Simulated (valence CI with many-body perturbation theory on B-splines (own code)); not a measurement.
# Cn IX in brief

Level of theory: valence CI with perturbative core correlation (CI+MBPT): four valence electrons over a frozen Dirac-Fock core [Rn] 5f14, a basis of 9 s, 9 p, 10 d, 8 f, 5 g, 3 h, 1 i functions for each j, with the one-electron correlation potential Σ1, the two-electron term Σ2, the three-electron term Σ3, Breit, model QED; selected CI, second order for the rest, scaled by the run's own slope (own B-spline code, finite nucleus).

No measured spectrum was set against this ion. As an estimate, terms of the open shell hold to 2 to 4 % of their energy, and close levels can change places; different configurations can be misplaced against each other by 1,000 to 8,000 cm⁻¹. Core correlation moves these levels by up to 15000 cm⁻¹, and in measured spectra 5 to 20 % of such shifts remained as error; rates that hang on mixing are uncertain with them. The start configuration was taken from a lighter ion of the sequence.

Levels are named by their leading jj configuration (3d3/2^4 stands for four electrons in 3d with j = 3/2), which in mixed levels can hold well under half, so a name can repeat and another be missing.

Rates and lifetimes use the calculated energies. Strong lines usually hold to 10 to 20 %, long lifetimes can be off by a factor of two.

Question: What is the ground level?

Answer: (6d3/2^4) J=0, composition 57 % 6d⁴ ³P + 32 % 6d⁴ ⁵D + 11 % 6d⁴ ¹S.

Question: What is the ionisation energy?

Answer: 120.39 eV.

Question: How well does LS coupling describe the low levels?

Answer: Among the lowest 20 levels the leading LS term, summed over configurations, holds 48 % on average. For single configurations the figures are 47 % in LS and 90 % in jj coupling. Terms mix most in the J = 4 level at 5.126 eV, where the leading one holds 30 %.

Question: Name the longest-lived excited levels whose lifetime is computed, and their main decay.

Answer: (6d3/2^2 6d5/2^2) J=6 at 9.835 eV lives 1.21 s, mostly by E2 to (6d3/2^3 6d5/2) J=4. The lifetime of (6d3/2^3 6d5/2) J=4 is too uncertain to give, and may be longer.

The calculation behind this took 5.7 min of wall time on one thread of Intel Xeon at 2.3 GHz. The host was shared, so the time is rough.
